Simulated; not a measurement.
Input (B3LYP-D3(BJ)/def2-TZVP):

Input:
```yaml
crystal:
  periodic: [false, false, false]
  atoms:
    - {symbol: B, position_ang: [-0.91474652, -0.10148148, -0.02466265]}
    - {symbol: N, position_ang: [0.52235394, -0.06411667, 0.01039311]}
    - {symbol: H, position_ang: [-1.26973164, 1.09815991, 0.00322334]}
    - {symbol: H, position_ang: [1.12003754, 0.76684294, 0.04962353]}
    - {symbol: H, position_ang: [1.06694913, -0.90877879, -0.00228534]}
basis:
  gaussian:
    orbitals: def2-TZVP
hamiltonian:
  xc: b3lyp
  dispersion: d3bj
total_charge: -1
phonons: {temperatures: {t_min: 298.15, t_max: 298.15, t_step: 100}}
```

Output:

```
WARN dft: RAYON_NUM_THREADS=1 ignored (pool sized by the plan → 1); use --threads N
Functional definition: B3LYP
integrals: 0.01 GiB planned
456 factors; their error is unknown
mean field: 0.16 GiB planned
mean field evaluation 1: about -2213.0291 eV, gradient 2.0e1 eV
mean field evaluation 2: about -2210.3664 eV, gradient 3.1e1 eV
mean field evaluation 4: about -2214.6046 eV, gradient 3.0e0 eV
mean field evaluation 8: about -2214.6221 eV, gradient 2.3e-2 eV
mean field evaluation 16: about -2214.6209 eV, gradient 2.3e-5 eV
mean field -2214.62086165 eV, -81.3858155416 hartree, gradient 2.3e-5 eV, S^2 0.000000; 0 other end points of the search recorded, 0 dependent functions left out
the calculation of the forces begins
reference -2214.62105868 eV, -81.3858227823 hartree; 8, 8 occupied and 72, 72 virtual orbitals, 456 factors
these checks for a lower state are left out or cut short: stability, starts, cluster_reference, orbital_swaps, neighbouring_geometries, increment
integrals: 0.01 GiB planned
456 factors; their error is unknown
mean field: 0.16 GiB planned
mean field -2214.62081617 eV, -81.3858138705 hartree, gradient 1.2e-6 eV, S^2 0.000000; 0 other end points of the search recorded, 0 dependent functions left out
the calculation of the forces begins
reference -2214.62101311 eV, -81.3858211078 hartree; 8, 8 occupied and 72, 72 virtual orbitals, 456 factors
these checks for a lower state are left out or cut short: stability, starts, cluster_reference, orbital_swaps, neighbouring_geometries, increment
integrals: 0.01 GiB planned
456 factors; their error is unknown
mean field: 0.16 GiB planned
mean field evaluation 32: about -2214.6208 eV, gradient 2.9e-6 eV
mean field -2214.62078760 eV, -81.3858128204 hartree, gradient 2.9e-6 eV, S^2 0.000000; 0 other end points of the search recorded, 0 dependent functions left out
the calculation of the forces begins
reference -2214.62098472 eV, -81.3858200646 hartree; 8, 8 occupied and 72, 72 virtual orbitals, 456 factors
these checks for a lower state are left out or cut short: stability, starts, cluster_reference, orbital_swaps, neighbouring_geometries, increment
integrals: 0.01 GiB planned
456 factors; their error is unknown
mean field: 0.16 GiB planned
mean field -2214.62080073 eV, -81.3858133029 hartree, gradient 1.2e-6 eV, S^2 0.000000; 0 other end points of the search recorded, 0 dependent functions left out
the calculation of the forces begins
reference -2214.62099772 eV, -81.3858205421 hartree; 8, 8 occupied and 72, 72 virtual orbitals, 456 factors
these checks for a lower state are left out or cut short: stability, starts, cluster_reference, orbital_swaps, neighbouring_geometries, increment
integrals: 0.01 GiB planned
456 factors; their error is unknown
mean field: 0.16 GiB planned
mean field -2214.62081881 eV, -81.3858139673 hartree, gradient 1.2e-6 eV, S^2 0.000000; 0 other end points of the search recorded, 0 dependent functions left out
the calculation of the forces begins
reference -2214.62101588 eV, -81.3858212096 hartree; 8, 8 occupied and 72, 72 virtual orbitals, 456 factors
these checks for a lower state are left out or cut short: stability, starts, cluster_reference, orbital_swaps, neighbouring_geometries, increment
integrals: 0.01 GiB planned
456 factors; their error is unknown
mean field: 0.16 GiB planned
mean field -2214.62065979 eV, -81.3858081237 hartree, gradient 1.2e-6 eV, S^2 0.000000; 0 other end points of the search recorded, 0 dependent functions left out
the calculation of the forces begins
reference -2214.62085687 eV, -81.3858153659 hartree; 8, 8 occupied and 72, 72 virtual orbitals, 456 factors
these checks for a lower state are left out or cut short: stability, starts, cluster_reference, orbital_swaps, neighbouring_geometries, increment
integrals: 0.01 GiB planned
456 factors; their error is unknown
mean field: 0.16 GiB planned
mean field -2214.62066352 eV, -81.3858082606 hartree, gradient 1.2e-6 eV, S^2 0.000000; 0 other end points of the search recorded, 0 dependent functions left out
the calculation of the forces begins
reference -2214.62086052 eV, -81.3858155000 hartree; 8, 8 occupied and 72, 72 virtual orbitals, 456 factors
these checks for a lower state are left out or cut short: stability, starts, cluster_reference, orbital_swaps, neighbouring_geometries, increment
integrals: 0.01 GiB planned
456 factors; their error is unknown
mean field: 0.16 GiB planned
mean field evaluation 64: about -2214.6207 eV, gradient 2.0e-1 eV
mean field -2214.62077103 eV, -81.3858122114 hartree, gradient 1.2e-6 eV, S^2 0.000000; 0 other end points of the search recorded, 0 dependent functions left out
the calculation of the forces begins
reference -2214.62096807 eV, -81.3858194524 hartree; 8, 8 occupied and 72, 72 virtual orbitals, 456 factors
these checks for a lower state are left out or cut short: stability, starts, cluster_reference, orbital_swaps, neighbouring_geometries, increment
integrals: 0.01 GiB planned
456 factors; their error is unknown
mean field: 0.16 GiB planned
mean field -2214.62076566 eV, -81.3858120140 hartree, gradient 1.2e-6 eV, S^2 0.000000; 0 other end points of the search recorded, 0 dependent functions left out
the calculation of the forces begins
reference -2214.62096268 eV, -81.3858192545 hartree; 8, 8 occupied and 72, 72 virtual orbitals, 456 factors
these checks for a lower state are left out or cut short: stability, starts, cluster_reference, orbital_swaps, neighbouring_geometries, increment
integrals: 0.01 GiB planned
456 factors; their error is unknown
mean field: 0.16 GiB planned
mean field -2214.62080950 eV, -81.3858136252 hartree, gradient 1.8e-6 eV, S^2 0.000000; 0 other end points of the search recorded, 0 dependent functions left out
the calculation of the forces begins
reference -2214.62100659 eV, -81.3858208682 hartree; 8, 8 occupied and 72, 72 virtual orbitals, 456 factors
these checks for a lower state are left out or cut short: stability, starts, cluster_reference, orbital_swaps, neighbouring_geometries, increment
integrals: 0.01 GiB planned
456 factors; their error is unknown
mean field: 0.16 GiB planned
mean field -2214.62082746 eV, -81.3858142852 hartree, gradient 1.7e-6 eV, S^2 0.000000; 0 other end points of the search recorded, 0 dependent functions left out
the calculation of the forces begins
reference -2214.62102443 eV, -81.3858215236 hartree; 8, 8 occupied and 72, 72 virtual orbitals, 456 factors
these checks for a lower state are left out or cut short: stability, starts, cluster_reference, orbital_swaps, neighbouring_geometries, increment
integrals: 0.01 GiB planned
456 factors; their error is unknown
mean field: 0.16 GiB planned
mean field -2214.62084784 eV, -81.3858150343 hartree, gradient 9.7e-7 eV, S^2 0.000000; 0 other end points of the search recorded, 0 dependent functions left out
the calculation of the forces begins
reference -2214.62104486 eV, -81.3858222746 hartree; 8, 8 occupied and 72, 72 virtual orbitals, 456 factors
these checks for a lower state are left out or cut short: stability, starts, cluster_reference, orbital_swaps, neighbouring_geometries, increment
integrals: 0.01 GiB planned
456 factors; their error is unknown
mean field: 0.16 GiB planned
mean field evaluation 96: about -2214.6218 eV, gradient 2.0e-1 eV
mean field -2214.62085607 eV, -81.3858153366 hartree, gradient 8.7e-7 eV, S^2 0.000000; 0 other end points of the search recorded, 0 dependent functions left out
the calculation of the forces begins
reference -2214.62105311 eV, -81.3858225777 hartree; 8, 8 occupied and 72, 72 virtual orbitals, 456 factors
these checks for a lower state are left out or cut short: stability, starts, cluster_reference, orbital_swaps, neighbouring_geometries, increment
integrals: 0.01 GiB planned
456 factors; their error is unknown
mean field: 0.16 GiB planned
mean field -2214.62077752 eV, -81.3858124500 hartree, gradient 2.5e-6 eV, S^2 0.000000; 0 other end points of the search recorded, 0 dependent functions left out
the calculation of the forces begins
reference -2214.62097459 eV, -81.3858196920 hartree; 8, 8 occupied and 72, 72 virtual orbitals, 456 factors
these checks for a lower state are left out or cut short: stability, starts, cluster_reference, orbital_swaps, neighbouring_geometries, increment
integrals: 0.01 GiB planned
456 factors; their error is unknown
mean field: 0.16 GiB planned
mean field -2214.62077416 eV, -81.3858123266 hartree, gradient 1.2e-6 eV, S^2 0.000000; 0 other end points of the search recorded, 0 dependent functions left out
the calculation of the forces begins
reference -2214.62097116 eV, -81.3858195661 hartree; 8, 8 occupied and 72, 72 virtual orbitals, 456 factors
these checks for a lower state are left out or cut short: stability, starts, cluster_reference, orbital_swaps, neighbouring_geometries, increment
integrals: 0.01 GiB planned
456 factors; their error is unknown
mean field: 0.16 GiB planned
mean field -2214.62084292 eV, -81.3858148533 hartree, gradient 1.3e-6 eV, S^2 0.000000; 0 other end points of the search recorded, 0 dependent functions left out
the calculation of the forces begins
reference -2214.62103999 eV, -81.3858220955 hartree; 8, 8 occupied and 72, 72 virtual orbitals, 456 factors
these checks for a lower state are left out or cut short: stability, starts, cluster_reference, orbital_swaps, neighbouring_geometries, increment
integrals: 0.01 GiB planned
456 factors; their error is unknown
mean field: 0.16 GiB planned
mean field evaluation 128: about -2214.6208 eV, gradient 1.4e-6 eV
mean field -2214.62083224 eV, -81.3858144609 hartree, gradient 1.4e-6 eV, S^2 0.000000; 0 other end points of the search recorded, 0 dependent functions left out
the calculation of the forces begins
reference -2214.62102923 eV, -81.3858217002 hartree; 8, 8 occupied and 72, 72 virtual orbitals, 456 factors
these checks for a lower state are left out or cut short: stability, starts, cluster_reference, orbital_swaps, neighbouring_geometries, increment
integrals: 0.01 GiB planned
456 factors; their error is unknown
mean field: 0.16 GiB planned
mean field -2214.62075014 eV, -81.3858114436 hartree, gradient 1.2e-6 eV, S^2 0.000000; 0 other end points of the search recorded, 0 dependent functions left out
the calculation of the forces begins
reference -2214.62094712 eV, -81.3858186828 hartree; 8, 8 occupied and 72, 72 virtual orbitals, 456 factors
these checks for a lower state are left out or cut short: stability, starts, cluster_reference, orbital_swaps, neighbouring_geometries, increment
integrals: 0.01 GiB planned
456 factors; their error is unknown
mean field: 0.16 GiB planned
mean field -2214.62076037 eV, -81.3858118196 hartree, gradient 1.2e-6 eV, S^2 0.000000; 0 other end points of the search recorded, 0 dependent functions left out
the calculation of the forces begins
reference -2214.62095744 eV, -81.3858190619 hartree; 8, 8 occupied and 72, 72 virtual orbitals, 456 factors
these checks for a lower state are left out or cut short: stability, starts, cluster_reference, orbital_swaps, neighbouring_geometries, increment
integrals: 0.01 GiB planned
456 factors; their error is unknown
mean field: 0.16 GiB planned
mean field -2214.62083888 eV, -81.3858147048 hartree, gradient 3.0e-6 eV, S^2 0.000000; 0 other end points of the search recorded, 0 dependent functions left out
the calculation of the forces begins
reference -2214.62103591 eV, -81.3858219458 hartree; 8, 8 occupied and 72, 72 virtual orbitals, 456 factors
these checks for a lower state are left out or cut short: stability, starts, cluster_reference, orbital_swaps, neighbouring_geometries, increment
integrals: 0.01 GiB planned
456 factors; their error is unknown
mean field: 0.16 GiB planned
mean field -2214.62082863 eV, -81.3858143282 hartree, gradient 2.3e-6 eV, S^2 0.000000; 0 other end points of the search recorded, 0 dependent functions left out
the calculation of the forces begins
reference -2214.62102565 eV, -81.3858215686 hartree; 8, 8 occupied and 72, 72 virtual orbitals, 456 factors
Total energy: -2214.70699184 eV, -81.3889807678 hartree
Atom 0 at    -0.914747    -0.101481    -0.024663 Å, force    -0.000212    -0.000046    -0.000006 eV/Å
Atom 1 at     0.522354    -0.064117     0.010393 Å, force     0.000076    -0.000162    -0.000003 eV/Å
Atom 2 at    -1.269732     1.098160     0.003223 Å, force    -0.000048     0.000094     0.000002 eV/Å
Atom 3 at     1.120038     0.766843     0.049624 Å, force     0.000098    -0.000038     0.000001 eV/Å
Atom 4 at     1.066949    -0.908779    -0.002285 Å, force     0.000086     0.000153     0.000007 eV/Å
Dipole moment:     1.360115     0.471911     0.046375 e Å
Vibrations: 472.74 830.64 912.28 1101.85 1144.61 1591.94 2117.19 3234.09 3597.29 cm⁻¹, zero-point energy 0.930045 eV
```
